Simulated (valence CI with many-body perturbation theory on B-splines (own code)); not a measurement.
Results of a calculation; reference values are marked as such.
# Sensitivity of CI+MBPT for Pa LXXVIII

Level of theory: valence CI with perturbative core correlation (CI+MBPT): four valence electrons over a frozen Dirac-Fock core [Ne], radial functions for each j: 6 s, 6 p, 5 d, 3 f, 1 g, with the one-electron correlation potential Σ1 (screened to all orders), the two-electron term Σ2, the three-electron term Σ3, Breit, model QED; selected single and double excitations, second order for the rest, scaled by the run's own slope (own B-spline code, finite nucleus).

The last digits are not significant, and no measured levels were compared; by estimate large intervals hold to a few tenths of a per cent, small ones and those within an open d or f shell to about a per cent.

The reference run has the lowest level (3s^2 3p1/2^2) J=0 and an ionisation energy of 11098.6 eV. Its largest variational space holds 10000 state functions.

Levels are named by their leading jj configuration (3d3/2^4 stands for four electrons in 3d with j = 3/2), which in mixed levels can hold well under half, so a name can repeat and another be missing.

Changed runs:
A. three-electron term on → off
B. Breit term on → off
C. highest l in the core sums 6 → 5
D. start configuration 3s2 3p2 → 3s4 (bad on purpose)

Excitation energies of the reference run in cm⁻¹, and shifts in cm⁻¹:

```csv
Level,Reference,A,B,C
(3s^2 3p1/2 3p3/2) J=1,7855160,-75,+92249,+5.7
(3s^2 3p1/2 3p3/2) J=2,7947140,+81,+100317,+5.5
(3s 3p1/2^2 3p3/2) J=2,9793220,-583,+26820,-10
(3s 3p1/2^2 3p3/2) J=1,10046100,-181,+37364,-36
(3s^2 3p1/2 3d3/2) J=2,10162800,+662,+108059,-119
(3s^2 3p1/2 3d3/2) J=1,10680800,+1525,+82389,-92
(3s^2 3p1/2 3d5/2) J=2,12079200,+1291,+136321,-97
(3s^2 3p1/2 3d5/2) J=3,12102200,+1387,+149927,-98
(3s 3p1/2^2 3d3/2) J=1,12149900,+453,+24614,-133
(3s 3p1/2^2 3d3/2) J=2,12231500,+694,+30801,-133
(3s 3p1/2^2 3d5/2) J=3,14018100,+972,+72102,-111
(3s 3p1/2^2 3d5/2) J=2,14168500,+1454,+66576,-111
Ionisation energy (eV),11098.6,+0.3,+22.4,+0.0035
```

Run D: It gave no result: a shell was given more electrons than it holds. The program said: "a valence shell holds more than 4l+2 electrons".

Run times: 4 of the runs behind this needed 16 to 17 s of wall time each, on one thread of Intel Xeon Platinum 8259CL (Skylake/Cascade Lake). The hosts were shared with other jobs.
